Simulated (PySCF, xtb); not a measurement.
C4H9ClSi, SMILES [SiH3]C[C@@H]1C[C@@H]1Cl.

GFN2-xTB (xtb) at its own geometry gives an orbital gap of 5.66 eV and a dipole moment of 1.92 D.

The structure is a stationary point at B3LYP-D3(BJ)/def2-SVP. The structure was generated by enumeration; whether it is a known compound was not checked. One conformer was computed; it need not be the lowest.

Problem. What does HF/def2-TZVP in PySCF give? (An estimate is asked for; the answer gives what the named calculation found.)

Solution. gap 13.96 eV (levels -10.61 and 3.35 eV), dipole 1.65 D.
